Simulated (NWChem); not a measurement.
System: C5H4O; SMILES C#CC1=CCO1

NWChem input:

```
start job
memory heap 200 mb stack 900 mb global 1100 mb
geometry units angstroms noautoz
  C     -0.062057     2.672434     0.000000
  C      0.013730     1.461804     0.000000
  C      0.109206     0.049366     0.000000
  C      1.066869    -0.902868     0.000000
  C     -0.061143    -1.890523     0.000000
  O     -0.993498    -0.778219     0.000000
  H     -0.129897     3.745173     0.000000
  H      2.151970    -0.935123     0.000000
  H     -0.192119    -2.507166    -0.904003
  H     -0.192119    -2.507166     0.904003
end
basis spherical
  * library def2-tzvp
end
dft
  xc xpbe96 cpbe96
  iterations 150
  semidirect filesize 400000000
  mulliken
end
task dft energy
```

Parts of the log:

```
             Northwest Computational Chemistry Package (NWChem) 7.3.0
             --------------------------------------------------------

 CS  symmetry detected

                             Geometry "geometry" -> ""
                             -------------------------

 Output coordinates in angstroms (scale by  1.889725989 to convert to a.u.)

  No.       Tag          Charge          X              Y              Z
 ---- ---------------- ---------- -------------- -------------- --------------
    1 C                    6.0000    -0.04815121     2.67488400     0.00000000
    2 C                    6.0000     0.02037615     1.46382138     0.00000000
    3 C                    6.0000     0.10738222     0.05083635     0.00000000
    4 C                    6.0000     1.05931893    -0.90712217     0.00000000
    5 C                    6.0000    -0.07459425    -1.88799647     0.00000000
    6 O                    8.0000    -1.00026372    -0.77012256     0.00000000
    7 H                    1.0000    -0.10955843     3.74801045     0.00000000
    8 H                    1.0000     2.14420704    -0.94588227     0.00000000
    9 H                    1.0000    -0.20926495    -2.50384312    -0.90400300
   10 H                    1.0000    -0.20926495    -2.50384312     0.90400300

 Effective nuclear repulsion energy (a.u.)     195.6822559954

      Symmetry information
      --------------------

 Group name             Cs
 Group number              2
 Group order               2
 No. of unique centers     9

  pbe96 is a nonlocal functional; adding pw91lda local functional.

                                 NWChem DFT Module
                                 -----------------

 Summary of "ao basis" -> "ao basis" (spherical)
 ------------------------------------------------------------------------------
       Tag                 Description            Shells   Functions and Types
 ---------------- ------------------------------  ------  ---------------------
 C                         def2-tzvp                11       31   5s3p2d1f
 O                         def2-tzvp                11       31   5s3p2d1f
 H                         def2-tzvp                 4        6   3s1p

      Symmetry analysis of basis
      --------------------------

        a'        142
        a"         68

            General Information
            -------------------
          SCF calculation type: DFT
          Wavefunction type:  closed shell.
          No. of atoms     :    10
          No. of electrons :    42
           Alpha electrons :    21
            Beta electrons :    21
          Charge           :     0
          Spin multiplicity:     1
          Use of symmetry is: on ; symmetry adaption is: on
          Maximum number of iterations: 150
          AO basis - number of functions:   210
                     number of shells:    82
          Convergence on energy requested:  1.00D-06
          Convergence on density requested:  1.00D-05
          Convergence on gradient requested:  5.00D-04

              XC Information
              --------------
          PerdewBurkeErnzerhof Exchange Functional  1.000
            Perdew 1991 LDA Correlation Functional  1.000 local
           PerdewBurkeErnz. Correlation Functional  1.000 non-local

             Grid Information
             ----------------
          Grid used for XC integration:  medium
          Radial quadrature: Mura-Knowles
          Angular quadrature: Lebedev.
          Tag              B.-S. Rad. Rad. Pts. Rad. Cut. Ang. Pts.
          ---              ---------- --------- --------- ---------
          C                   0.70       49          14.0       434
          O                   0.60       49          12.0       434
          H                   0.35       45          14.0       434
          Grid pruning is: on
          Number of quadrature shells:   429
          Spatial weights used:  Erf1

      Superposition of Atomic Density Guess
      -------------------------------------

 Sum of atomic energies:        -265.14018505

      Non-variational initial energy
      ------------------------------

 Total energy =    -268.671855
 1-e energy   =    -745.173115
 2-e energy   =     280.819004
 HOMO         =      -0.253293
 LUMO         =      -0.025816

      Symmetry analysis of molecular orbitals - initial
      -------------------------------------------------

  Numbering of irreducible representations:

     1 a'          2 a"

  Orbital symmetries:

     1 a'          2 a'          3 a'          4 a'          5 a'
     6 a'          7 a'          8 a'          9 a'         10 a'
    11 a'         12 a'         13 a"         14 a'         15 a'
    16 a'         17 a"         18 a'         19 a"         20 a'
    21 a"         22 a"         23 a'         24 a'         25 a'
    26 a'         27 a'         28 a"         29 a'         30 a"
    31 a'

------------------------------------------------------------
EAF file 0: "./job.aoints.0" size=553123840 bytes
------------------------------------------------------------
               write      read    awrite     aread      wait
               -----      ----    ------     -----      ----
     calls:     1055         0         0         0         0
   data(b): 5.53e+08  0.00e+00  0.00e+00  0.00e+00
   time(s): 0.00e+00  0.00e+00  0.00e+00  0.00e+00  0.00e+00
rate(mb/s): 0.00e+00  0.00e+00
------------------------------------------------------------

     ---------------------------------------------
      Total Density - Mulliken Population Analysis
     ---------------------------------------------

    Atom       Charge   Shell Charges
 -----------   ------   -------------------------------------------------------
    1 C    6     6.20   0.86  1.12  0.60  0.47  0.06  1.18  1.43  0.44  0.01  0.00  0.01
    2 C    6     6.04   0.86  1.12  0.60  0.45  0.10  1.21  1.27  0.34  0.02  0.07  0.01
    3 C    6     5.65   0.86  1.12  0.53  0.57  0.11  1.04  1.05  0.21  0.03  0.11  0.02
    4 C    6     6.38   0.86  1.12  0.57  0.61  0.15  1.24  1.35  0.42  0.02  0.04  0.01
    5 C    6     5.91   0.86  1.12  0.53  0.65  0.09  1.08  1.17  0.29  0.02  0.09  0.01
    6 O    8     8.53   0.79  1.18  0.59  0.96  0.26  1.91  2.10  0.69  0.00  0.03  0.00
    7 H    1     0.74   0.21  0.42  0.09  0.02
    8 H    1     0.82   0.23  0.44  0.13  0.02
    9 H    1     0.86   0.24  0.46  0.14  0.02
   10 H    1     0.86   0.24  0.46  0.14  0.02

   convergence    iter        energy       DeltaE   RMS-Dens  Diis-err
 ---------------- ----- ----------------- --------- --------- ---------
 d= 0,ls=0.0,diis     1   -267.6978205540 -4.63D+02  1.08D-02  1.20D+00
 d= 0,ls=0.0,diis     2   -267.6235419152  7.43D-02  5.54D-03  1.79D+00
 d= 0,ls=0.0,diis     3   -267.7457649683 -1.22D-01  2.51D-03  5.59D-01
 d= 0,ls=0.0,diis     4   -267.7795601800 -3.38D-02  1.18D-03  1.23D-01
 d= 0,ls=0.0,diis     5   -267.7929096088 -1.33D-02  4.77D-04  1.68D-02
  Resetting Diis
 d= 0,ls=0.0,diis     6   -267.7950828480 -2.17D-03  1.84D-04  2.44D-03
 d= 0,ls=0.0,diis     7   -267.7953728031 -2.90D-04  1.91D-04  4.29D-04
 d= 0,ls=0.0,diis     8   -267.7947895216  5.83D-04  1.47D-04  5.08D-03
 d= 0,ls=0.0,diis     9   -267.7954267519 -6.37D-04  1.18D-05  6.09D-06
 d= 0,ls=0.0,diis    10   -267.7954272068 -4.55D-07  4.83D-06  3.36D-06

         Total DFT energy =     -267.795427206840
      One electron energy =     -749.606638345214
           Coulomb energy =      322.928639245114
    Exchange-Corr. energy =      -36.799684102173
 Nuclear repulsion energy =      195.682255995432

 Numeric. integr. density =       41.999995918767

                  Occupations of the irreducible representations
                  ----------------------------------------------

                     irrep           alpha         beta
                     --------     --------     --------
                     a'               17.0         17.0
                     a"                4.0          4.0

                       DFT Final Molecular Orbital Analysis
                       ------------------------------------

 Vector   19  Occ=2.000000D+00  E=-2.664556D-01  Symmetry=a'
              MO Center= -1.7D-02,  1.9D+00, -4.9D-15, r^2= 1.9D+00
   Bfn.  Coefficient  Atom+Function         Bfn.  Coefficient  Atom+Function
  ----- ------------  ---------------      ----- ------------  ---------------
     6      0.305262   1 C  px               37      0.301215   2 C  px
    40      0.253865   2 C  px                9      0.239225   1 C  px
    12      0.151599   1 C  px               98     -0.097317   4 C  s
    43      0.096033   2 C  px              161      0.081239   6 O  px
   100     -0.068951   4 C  py              164      0.068696   6 O  px

 Vector   20  Occ=2.000000D+00  E=-2.624095D-01  Symmetry=a"
              MO Center= -3.3D-01,  7.2D-01,  2.4D-15, r^2= 4.1D+00
   Bfn.  Coefficient  Atom+Function         Bfn.  Coefficient  Atom+Function
  ----- ------------  ---------------      ----- ------------  ---------------
   163      0.289086   6 O  pz                8     -0.244071   1 C  pz
   166      0.239747   6 O  pz               39     -0.232938   2 C  pz
    42     -0.198478   2 C  pz               11     -0.191731   1 C  pz
   169      0.166465   6 O  pz               14     -0.119125   1 C  pz
   200      0.099635   9 H  s               206     -0.099635  10 H  s

[...]
```

Level: PBE/def2-TZVP. Geometry: optimised at PBE0/def2-SVP.
